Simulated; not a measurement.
```yaml
crystal:
  periodic: [false, false, false]
  atoms:
    - {symbol: Sn, position_ang: [0.471471, 0.461973, 0.720604]}
    - {symbol: H, position_ang: [0.237124, 0.765003, 2.412992]}
    - {symbol: H, position_ang: [2.159260, 0.229777, 0.396293]}
    - {symbol: C, position_ang: [-0.297780, 2.144901, -0.417907]}
    - {symbol: H, position_ang: [0.225184, 3.074430, -0.121877]}
    - {symbol: H, position_ang: [-1.381343, 2.264579, -0.225562]}
    - {symbol: H, position_ang: [-0.139837, 1.966691, -1.498727]}
    - {symbol: C, position_ang: [-0.532914, -1.358249, 0.145555]}
    - {symbol: C, position_ang: [0.108133, -2.401870, -0.412266]}
    - {symbol: H, position_ang: [-1.624373, -1.429051, 0.311223]}
    - {symbol: H, position_ang: [1.196644, -2.392422, -0.601057]}
    - {symbol: H, position_ang: [-0.421579, -3.325783, -0.709281]}
basis:
  gaussian: {orbitals: def2-mTZVP}
hamiltonian: {xc: {name: revPBE0}, dispersion: d4}
scf: {omitted_lower_state_checks: [starts]}
output: {forces: true}
```

```sh
$ dft run in.yaml --threads 4 --pin off --events-out ev --progress --plain --max-ram 3916MiB
```

Output, abridged:

```
Functional definition: revPBE0
1247 factors; integrals over basis functions are off by at most 1.1e-3 eV
mean field evaluation 1: about -9062.0970 eV, gradient 6.5e1 eV
mean field evaluation 2: about -9056.2812 eV, gradient 7.6e1 eV
mean field evaluation 4: about -9072.0834 eV, gradient 4.5e0 eV
mean field evaluation 8: about -9072.2741 eV, gradient 2.1e-1 eV
mean field evaluation 16: about -9072.2742 eV, gradient 2.7e-5 eV
mean field -9072.27418097 eV, -333.3999267424 hartree, gradient 2.7e-5 eV, S^2 0.000000; 0 other end points of the search recorded, 0 dependent functions left out
reference -9072.27423273 eV, -333.3999286446 hartree; 24, 24 occupied and 93, 93 virtual orbitals, 1247 factors
Total energy: -9072.79943177 eV, -333.4192293532 hartree
Atom 0 at     0.471471     0.461973     0.720604 Å, force    -0.064560    -0.017377    -0.096453 eV/Å
Atom 1 at     0.237124     0.765003     2.412992 Å, force     0.032492    -0.042649    -0.187174 eV/Å
Atom 2 at     2.159260     0.229777     0.396293 Å, force    -0.184639     0.026504     0.048978 eV/Å
Atom 3 at    -0.297780     2.144901    -0.417907 Å, force    -0.046938     0.094996    -0.070938 eV/Å
Atom 4 at     0.225184     3.074430    -0.121877 Å, force    -0.273268    -0.419204    -0.169497 eV/Å
Atom 5 at    -1.381343     2.264579    -0.225562 Å, force     0.511867    -0.021592    -0.119503 eV/Å
Atom 6 at    -0.139837     1.966691    -1.498727 Å, force    -0.096332     0.123407     0.506689 eV/Å
Atom 7 at    -0.532914    -1.358249     0.145555 Å, force     0.036879    -0.452065    -0.196014 eV/Å
Atom 8 at     0.108133    -2.401870    -0.412266 Å, force    -0.169207     0.259820     0.141413 eV/Å
Atom 9 at    -1.624373    -1.429051     0.311223 Å, force     0.553173    -0.012156    -0.104712 eV/Å
Atom 10 at     1.196644    -2.392422    -0.601057 Å, force    -0.571734    -0.008572     0.098669 eV/Å
Atom 11 at    -0.421579    -3.325783    -0.709281 Å, force     0.272267     0.468888     0.148544 eV/Å
Dipole moment:    -0.099889     0.025090    -0.101367 e Å
Checks for a lower state left out: starts
```

Run time 7.5 s (4 threads of Intel Xeon on a shared host).

In the def2 sets Sn takes a core potential; there is no spin–orbit coupling.
